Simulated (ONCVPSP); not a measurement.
# Cutoff test, U (Z = 92), ONCV

U (Z = 92), optimised norm-conserving Vanderbilt (ONCV), made with ONCVPSP 4.0.1 (PBE, scalar-relativistic). Core [Xe] 4f14 5d10 6s2, reference 5f3 6p6 6d1 7s1 7p1. Waves: 7s: rc 3.75 bohr, ncon 4, nbas 7, qcut 1.7 1/bohr, 2 projectors, debl 2.9 Ha; 6p+7p: rc 3.20 bohr, ncon 4, nbas 8, qcut 5.2 1/bohr, 2 projectors; 6d: rc 3.15 bohr, ncon 3, nbas 6, qcut 3.1 1/bohr, 2 projectors, debl 0.9 Ha; 5f: rc 1.75 bohr, ncon 4, nbas 9, qcut 10.6 1/bohr, 2 projectors, debl 3.2 Ha. Local part: polynomial inside 1.60 bohr (lpopt 5, dvloc0 1 Ha). Core correction: polynomial model core, fcfact 0.5.

Question: For each optimised wave give the share of its norm inside rc, the residual kinetic energy above qcut (Ha) and the cutoffs (Ha) for errors of 10, 1, 0.1 and 0.01 mHa per electron.

Answer:

```tsv
wave	norm inside rc	residual KE	10 mHa	1 mHa	0.1 mHa	0.01 mHa
7s	0.481	2.4e-03	0.9	2.3	7.3	9.1
s projector 2	0.167	7.3e-01	9.7	12.3	14.7	20.0
6p	0.973	3.8e-09	3.8	5.0	6.2	7.0
7p	0.067	3.8e-09	2.5	3.8	5.1	8.3
6d	0.587	3.0e-04	3.2	4.2	7.0	14.5
d projector 2	0.142	1.2e-03	3.6	5.0	8.0	13.7
5f	0.729	1.3e-07	33.2	40.0	45.3	49.6
f projector 2	0.149	1.5e-06	35.4	42.7	48.3	52.6
```

The occupied waves need 40 Ha and 45 Ha for 1 and 0.1 mHa. Note: ghosts flagged at negative energy: s at -59.4 eV; GHOST(+) flagged for s at 70.1 eV, d at 205.6 eV. A true bound ghost makes a file unfit for plane-wave use.

Timing: the ONCVPSP run behind this needed 11 s of wall time on one thread (processor not recorded).
